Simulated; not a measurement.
Results of a calculation; reference values are marked as such.
Isoelectronic series with 1 electrons, all held in the configuration 1s1, which need not be the ground one along the series. Code: a radial shooting solver on a logarithmic mesh with Libxc functionals. Model: scalar-relativistic Kohn-Sham, PBE, spin-polarised, spherical densities, point nucleus; open shells are filled with parallel spins first (spin-orbit coupling, left out, can overturn this in heavy ions). Total energies (hartree) and orbital eigenvalues (eV):

\begin{tabular}{lrr}
ion & E (hartree) & 1s up \\ \hline
H & -0.50000 & -7.5945 \\
C5+ & -17.97635 & -452.0545 \\
S15+ & -128.34289 & -3392.613 \\
Sc20+ & -221.68307 & -5900.787 \\
Fe25+ & -340.94188 & -9113.836 \\
Ga30+ & -486.62687 & -13045.46 \\
Kr35+ & -659.37611 & -17712.90 \\
Nb40+ & -859.97313 & -23137.35 \\
Pd45+ & -1089.36619 & -29344.46 \\
Sb50+ & -1348.69325 & -36365.03 \\
Ba55+ & -1639.3143 & -44235.86 \\
Pm60+ & -1962.8533 & -53000.94 \\
Dy65+ & -2321.2536 & -62712.86 \\
Lu70+ & -2716.8509 & -73434.86 \\
Os75+ & -3152.4732 & -85243.51 \\
Tl80+ & -3631.5773 & -98232.36 \\
Rn85+ & -4158.4423 & -112517.3 \\
Pa90+ & -4738.4511 & -128243.8 \\
Cm95+ & -5378.5125 & -145599.0 \\
Md100+ & -6087.7233 & -164828.8 \\
\end{tabular}

Time and hardware: 20 timed runs behind this took 0.04 to 0.07 s of wall time each (median 0.06 s), on one thread (processor not recorded).
